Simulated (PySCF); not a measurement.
Constitutional and geometric isomers with formula H8OSi3. Gas-phase values, no solvent. One relaxed conformer stands for each flexible species; it need not be the lowest. Strings in code marks are SMILES.

Level of theory: PBE-D3(BJ)/def2-TZVP // PBE0-D3(BJ)/def2-TZVP in PySCF. 

```json
[
 {"species": "`O[SiH]([SiH3])[SiH3]` (H–O–Si–Si torsion 57°)", "S1 oscillator strength": "0.017", "LUMO (eV)": "-1.63"},
 {"species": "`[SiH2](O[SiH3])[SiH3]` (Si–O–Si–Si torsion 9°)", "S1 oscillator strength": "[?]", "LUMO (eV)": "-1.47"},
 {"species": "`O[SiH2][SiH2][SiH3]` (H–O–Si–Si torsion 178°, O–Si–Si–Si torsion 51°)", "S1 oscillator strength": "0.064", "LUMO (eV)": "-1.38"}
]
```

Fill in the missing entries.


- `[SiH2](O[SiH3])[SiH3]` (Si–O–Si–Si torsion 9°), S1 oscillator strength: 0.008
